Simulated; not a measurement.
Isolated molecules relaxed with PBE0-D4/def2-TZVP; ΔE leaves out vibrations. CBS: MP2 limit from def2 TZ/QZ plus the TZ coupled-cluster correction, frozen cores. This one scheme is used for every species. Functionals use def2-TZVPP. For Ti outer-core shells are correlated without core-valence functions, which leaves a few kJ/mol of doubt a bond. Scalar relativity is left out up to krypton. One conformer a species, not always the lowest.

Reaction (ligand exchange at a Ti–C bond): `C#[C][Ti]([Cl])([Cl])[Cl]` + CH₃SH → `C[S][Ti]([Cl])([Cl])[Cl]` + `C#C`

```
       level  ΔE (kJ/mol)
     ωB97X-V        -74.1
MP2/def2-SVP        -85.2
```

(1) What does CCSD(T)/CBS give? (Estimate.)

Largest T1 diagnostic among the species: 0.026, so the coupled-cluster value is less sure than usual.

## Answers

(1) The calculation gave: -82.9 kJ/mol. The listed levels differ from it by 8.8, -2.3 kJ/mol.

The D4 term adds −9.1 kJ/mol with B3LYP and −5.0 kJ/mol with PBE0; it sums over pairs of atoms, weighted by their polarisabilities, and B3LYP, whose exchange is more repulsive, gets the larger term. At CCSD(T), def2-SVP lies +7.7 kJ/mol from the extrapolated value and def2-TZVPP +7.0 kJ/mol. In def2-TZVPP, CCSD(T) changes the Hartree–Fock value by −22.5 kJ/mol (the triples alone add −8.2 kJ/mol) and MP2 changes it by −35.4 kJ/mol.

B3LYP here is the variant with VWN-RPA as its local correlation; programs differ in this.

CCSD(T)/CBS has its own doubt, a few kJ/mol and more with outer-core shells, so smaller differences from it don't rank the levels.

Wall times of runs on species here (4 to 9 atoms): PBE0-D4/def2-TZVPP single point (4 runs), 0.35 to 6.5 s each; wB97X-V/def2-TZVPP single point (4 runs), 0.85 to 15 s each; PBE0-D4/def2-TZVP relaxation (4 runs), 2.4 to 39 s each; CCSD(T)/def2-TZVPP single point (4 runs), 1.1 s to 6.3 min each. They ran on 2 to 8 threads of various Arm Neoverse and Intel Xeon processors (where recorded). Some hosts were shared, so the times are rough. The program was a development build.
